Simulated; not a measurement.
Frontier orbitals of `N[CH](F)[InH2]`.

Total charge 0; spin multiplicity 1. Correlated methods include outer-core shells of In, which these sets cover unevenly. In takes the def2 core potential. The geometry is a stationary point of PBE0-D4/def2-TZVP. It is one conformer, not always the lowest. Basis def2-TZVPP, the Gaussian-basis code of the program.

```json
{"functional": "PBE", "HOMO (eV)": "-5.87", "LUMO (eV)": "-2.42", "gap (eV)": "3.45"}
{"functional": "B97M-V", "HOMO (eV)": "-6.20", "LUMO (eV)": "-2.45", "gap (eV)": "3.75"}
{"functional": "PBE0", "HOMO (eV)": "-7.12", "LUMO (eV)": "-1.70", "gap (eV)": "5.42"}
{"functional": "B3LYP", "HOMO (eV)": "-6.94", "LUMO (eV)": "-2.00", "gap (eV)": "4.94"}
{"functional": "ωB97M-V", "HOMO (eV)": "-9.32", "LUMO (eV)": "-0.22", "gap (eV)": "9.10"}
```

From PBE to PBE0 the HOMO moves by −1.25 eV and the LUMO by +0.73 eV, and with ωB97M-V by −3.45 and +2.20 eV, so the gap grows from 3.44 to 9.10 eV with exact exchange.

B3LYP here is the variant with VWN-RPA as its local correlation; programs differ in this.

Wall times of runs on this molecule (9 atoms): PBE0-D4/def2-TZVPP single point, 2.4 s; B97M-V/def2-TZVPP single point, 7.5 s; PBE0-D4/def2-TZVP relaxation, 32 s; PBE0-D4/def2-TZVP vibrational analysis, 1.7 min. They ran on 4 threads of Arm Neoverse V1. The hosts were shared, so the times are rough. The program was a development build.
